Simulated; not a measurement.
`CC(O)[SeH]` + `C[SiH2]N` → `C[SiH](N)[SeH]` + ethanol  (formal exchange of groups at the Se–C bond)

Computed with an electronic-structure code on PBE0-D4/def2-TZVP structures; ΔE is electronic, products minus reactants. CCSD(T)/CBS adds triple-zeta CCSD(T) − MP2 to the extrapolated MP2 energy (def2 sets, frozen cores). DFT in def2-TZVPP. For Se outer-core shells are correlated without core-valence functions, which leaves a few kJ/mol of doubt a bond. Scalar relativity is left out up to krypton. Each species was taken in one conformer, which may not be the lowest.

`CC(O)[SeH]`:

Cartesian coordinates in Å:
```
C -0.235 -0.562 -0.800
C 0.476 0.355 0.169
O 0.746 -0.274 1.397
Se -0.528 1.995 0.527
H -0.430 -0.057 -1.747
H 0.384 -1.444 -1.006
H -1.184 -0.901 -0.380
H 1.400 0.741 -0.284
H 1.125 -1.140 1.209
H -1.756 1.287 0.916
```

`C[SiH2]N`:

Cartesian coordinates in Å:
```
C 0.290 1.354 0.198
Si -0.033 -0.295 -0.625
N -0.380 -1.616 0.420
H 0.499 2.123 -0.552
H 1.150 1.298 0.871
H -0.575 1.680 0.782
H 1.173 -0.670 -1.413
H -1.203 -0.144 -1.534
H 0.349 -2.043 0.969
H -1.271 -1.686 0.884
```

`C[SiH](N)[SeH]`:

Cartesian coordinates in Å:
```
C -1.489 0.182 -0.131
Si 0.317 0.041 0.291
N 1.214 0.638 -1.038
Se 1.031 -2.117 0.567
H -1.720 -0.378 -1.040
H -1.774 1.228 -0.282
H -2.100 -0.218 0.681
H 0.569 0.705 1.603
H 0.845 1.366 -1.628
H 2.220 0.609 -1.051
H 0.886 -2.055 2.027
```

`CCO`:

```xyz
9

C    -0.525    0.379    0.644
C     0.019   -0.202   -0.643
O     1.431   -0.216   -0.686
H    -1.617    0.419    0.621
H    -0.143    1.390    0.801
H    -0.235   -0.232    1.505
H    -0.293    0.407   -1.495
H    -0.386   -1.211   -0.804
H     1.749   -0.735    0.057
```

```csv
species,PBE-D4 energy (Eh)
`CC(O)[SeH]`,-2556.10830
`C[SiH2]N`,-386.36540
`C[SiH](N)[SeH]`,-2787.60627
`CCO`,-154.91192
```

Q: Work out ΔE.

A: ΔE = (-2787.60627) + (-154.91192) − (-2556.10830) − (-386.36540) = -0.04449 Eh = -1.21 eV. CCSD(T)/CBS gives -1.22 eV.

Largest T1 diagnostic among the species: 0.010.

In def2-TZVPP, CCSD(T) changes the Hartree–Fock value by +0.12 eV (the triples alone add +0.02 eV) and MP2 changes it by +0.09 eV. From PBE to PBE0 (25 % exact exchange), in def2-TZVPP and without D4, ΔE moves by −0.05 eV.

Wall times of runs on species here (9 to 11 atoms): PBE-D4/def2-TZVPP single point (4 runs), 1.9 to 2.6 s each on 2 to 4 threads; PBE0-D4/def2-TZVPP single point (4 runs), 2.2 to 3.1 s each on 2 to 4 threads; PBE0-D4/def2-TZVP relaxation (4 runs), 14 to 32 s each on 2 to 4 threads; PBE0-D4/def2-TZVP vibrational analysis (2 runs), 63 to 96 s each on 2 threads; CCSD(T)/def2-TZVPP single point (4 runs), 30 s to 2.7 min each on 2 to 4 threads. The processor was Arm Neoverse V2 (where recorded). Some hosts were shared, and the program was a development build.
